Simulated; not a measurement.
Values are calculated unless marked as measured or tabulated.
Ta3+, configuration [Xe] 4f14 5d(up 1, down 1) (spins set by hand, not the high-spin state). Level of theory: scalar-relativistic Kohn-Sham, PBE, spin-polarised, spherical densities, finite nucleus; Fermi nuclear charge, rms radius 5.3507 fm (a radial shooting solver on a logarithmic mesh with Libxc functionals).

Local quantities along the radius. ELF = 1/(1 + alpha^2) is the electron localisation function; alpha = (tau - tau_W)/tau_unif compares the Pauli kinetic energy density with that of the uniform gas (summed over spins). tau is taken from the large components.

| r (bohr) | ELF | alpha |
|---|---|---|
| 0.001221 | 0.999 | 0.02430 |
| 0.001628 | 0.999 | 0.02636 |
| 0.002189 | 0.999 | 0.02983 |
| 0.00292 | 0.999 | 0.03534 |
| 0.003895 | 0.998 | 0.04450 |
| 0.005195 | 0.996 | 0.06048 |
| 0.006928 | 0.992 | 0.09051 |
| 0.009241 | 0.977 | 0.1522 |
| 0.01242 | 0.919 | 0.2972 |
| 0.01657 | 0.719 | 0.6249 |
| 0.0221 | 0.414 | 1.189 |
| 0.02948 | 0.342 | 1.388 |
| 0.03932 | 0.548 | 0.9076 |
| 0.05244 | 0.734 | 0.6020 |
| 0.0705 | 0.653 | 0.7282 |
| 0.09403 | 0.371 | 1.302 |
| 0.1254 | 0.461 | 1.081 |
| 0.1673 | 0.717 | 0.6284 |
| 0.2231 | 0.554 | 0.8965 |
| 0.2976 | 0.266 | 1.660 |
| 0.3969 | 0.628 | 0.7692 |
| 0.5336 | 0.681 | 0.6844 |
| 0.7117 | 0.415 | 1.188 |
| 0.9492 | 0.389 | 1.254 |
| 1.266 | 0.591 | 0.8327 |
| 1.689 | 0.470 | 1.062 |
| 2.252 | 0.139 | 2.486 |
| 3.028 | 0.022 | 6.724 |
| 4.038 | 0.003 | 19.97 |
| 5.386 | 0.000 | 107.5 |

On this mesh the ELF has minima near r = 0.026, 0.11, 0.30, 0.82 bohr, which separate the shells, and maxima near 0.061 (0.73), 0.17 (0.72), 0.46 (0.71), 1.3 (0.59).

The calculation behind this took 0.29 s of wall time on one thread of Arm Neoverse V2. The host was shared, so the time is rough.
